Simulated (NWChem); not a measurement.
```tsv
	SMILES	formula	geometry optimised at
A	F[Si](F)(S)S	SiH2S2F2	PBE0/def2-SVP
B	[F][Mg][GeH3]	MgGeH3F	PBE0/def2-SVP
C	[GeH3][Se]F	GeH3SeF	PBE0/def2-SVP
D	CO[Te]N	CH5NOTe	PBE0/def2-SVP
```

### Question
Rank by vertical ionisation energy (ΔSCF), lowest first, as NWChem gives it at PBE/def2-SVP; def2 core potentials past Kr. Flexible species stand in one conformer each, which need not be the lowest.

### Answer
D (8.02 eV), C (8.92 eV), B (9.60 eV), A (9.80 eV)
